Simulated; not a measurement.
Values are calculated unless marked as measured or tabulated.
Mt, configuration [Rn] 5f14 6d7 7s2 (a chosen configuration; the ground configuration is not known). Level of theory: scalar-relativistic Kohn-Sham, PBEsol, spin-polarised, spherical densities, finite nucleus; open shells are filled with parallel spins first (spin-orbit coupling, left out, can overturn this in heavy ions); Fermi nuclear charge, rms radius 6.02 fm (estimated from 0.836 A^(1/3) + 0.57 fm) (a radial shooting solver on a logarithmic mesh with Libxc functionals).

Local quantities along the radius. ELF = 1/(1 + alpha^2) is the electron localisation function; alpha = (tau - tau_W)/tau_unif compares the Pauli kinetic energy density with that of the uniform gas (summed over spins); 4 pi r^2 rho is in e/bohr; -r V(r) is the screened charge that the Kohn-Sham potential of spin up presents (atomic units); s = |grad rho|/(2 (3 pi^2)^(1/3) rho^(4/3)) is the reduced gradient. tau is taken from the large components.

| r (bohr) | ELF | alpha | 4 pi r^2 rho | -r V(r) | s |
|---|---|---|---|---|---|
| 0.0004619 | 1.000 | 0.01106 | 24.63 | 108.7 | 1.381 |
| 0.000631 | 1.000 | 0.01324 | 35.20 | 108.5 | 1.182 |
| 0.000862 | 1.000 | 0.01635 | 49.36 | 108.3 | 1.023 |
| 0.001187 | 1.000 | 0.02113 | 68.19 | 108.0 | 0.8983 |
| 0.001622 | 0.999 | 0.02851 | 90.72 | 107.6 | 0.8114 |
| 0.002216 | 0.998 | 0.04099 | 116.2 | 107.1 | 0.7557 |
| 0.003027 | 0.996 | 0.06394 | 141.6 | 106.4 | 0.7296 |
| 0.004135 | 0.988 | 0.1106 | 161.5 | 105.5 | 0.7320 |
| 0.005649 | 0.956 | 0.2158 | 169.5 | 104.3 | 0.7590 |
| 0.00778 | 0.814 | 0.4782 | 162.2 | 102.7 | 0.7884 |
| 0.01063 | 0.496 | 1.007 | 147.3 | 100.6 | 0.7365 |
| 0.01452 | 0.334 | 1.412 | 145.2 | 98.04 | 0.5078 |
| 0.01984 | 0.494 | 1.011 | 173.9 | 94.81 | 0.3013 |
| 0.0271 | 0.725 | 0.6153 | 216.5 | 90.79 | 0.3177 |
| 0.03702 | 0.707 | 0.6436 | 221.2 | 85.86 | 0.4392 |
| 0.05099 | 0.405 | 1.212 | 184.8 | 79.77 | 0.4410 |
| 0.06965 | 0.441 | 1.127 | 192.4 | 72.83 | 0.2086 |
| 0.09516 | 0.693 | 0.6652 | 224.7 | 64.96 | 0.2779 |
| 0.13 | 0.478 | 1.045 | 176.4 | 56.28 | 0.4225 |
| 0.1776 | 0.414 | 1.189 | 155.5 | 47.14 | 0.1779 |
| 0.2426 | 0.705 | 0.6467 | 168.4 | 38.01 | 0.2941 |
| 0.3341 | 0.404 | 1.215 | 93.22 | 29.24 | 0.5234 |
| 0.4565 | 0.459 | 1.087 | 68.46 | 21.57 | 0.2080 |
| 0.6236 | 0.630 | 0.7670 | 62.25 | 14.79 | 0.3577 |
| 0.852 | 0.461 | 1.081 | 35.46 | 9.477 | 0.4856 |
| 1.164 | 0.500 | 0.9996 | 19.32 | 5.822 | 0.5291 |
| 1.603 | 0.482 | 1.037 | 9.604 | 3.393 | 0.6577 |
| 2.19 | 0.441 | 1.125 | 4.524 | 1.969 | 0.7901 |
| 2.992 | 0.415 | 1.188 | 1.820 | 1.170 | 1.176 |
| 4.087 | 0.213 | 1.922 | 0.4610 | 0.6657 | 2.250 |
| 5.583 | 0.031 | 5.617 | 0.06030 | 0.4093 | 5.255 |
| 7.628 | 0.001 | 32.65 | 0.003399 | 0.2103 | 16.32 |

On this mesh the ELF has minima near r = 0.015, 0.059, 0.15, 0.39, 1.00 bohr, which separate the shells, and maxima near 0.032 (0.75), 0.095 (0.69), 0.24 (0.71), 0.62 (0.63), 1.4 (0.51), 2.5 (0.44).

Timing: the calculation behind this took 0.44 s of wall time on one thread (processor not recorded).
